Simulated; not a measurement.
Dy4+, configuration [Xe] 4f8. Method: scalar-relativistic Kohn-Sham, BLYP, spin-unpolarised, spherical densities, finite nucleus; Fermi nuclear charge, rms radius 5.2218 fm; computed with a radial shooting solver on a logarithmic mesh with Libxc functionals.

Radial electron density D(r) = 4 pi r^2 rho(r):

```
   r/bohr * D(r) (the largest magnitude, 116, reaches the edge; | marks zero)
 0.001511 |   *
 0.001999 |      *
 0.002624 |         *
 0.003472 |             *
 0.004593 |                   *
 0.006029 |                          *
 0.007978 |                                 *
  0.01047 |                                      *
  0.01385 |                                         *
  0.01819 |                                        *
  0.02406 |                                     *
  0.03158 |                                     *
  0.04179 |                                            *
  0.05485 |                                                     *
  0.07258 |                                                      *
  0.09526 |                                             *
    0.126 |                                          *
   0.1668 |                                                *
   0.2189 |                                            *
   0.2896 |                          *
   0.3802 |                     *
    0.503 |                         *
   0.6603 |                  *
   0.8736 |         *
    1.147 |     *
    1.517 |   *
    1.991 |*
    2.635 *
    3.459 *
    4.576 *
```

D(r) has 4 maxima, at r = 0.0145, 0.0649, 0.181, 0.491 bohr, and minima at 0.0278, 0.119, 0.354 bohr, inside which lie 1.92, 11.16, 29.45 electrons.

Time and hardware: the calculation behind this took 0.12 s (wall time) on one thread (processor not recorded).
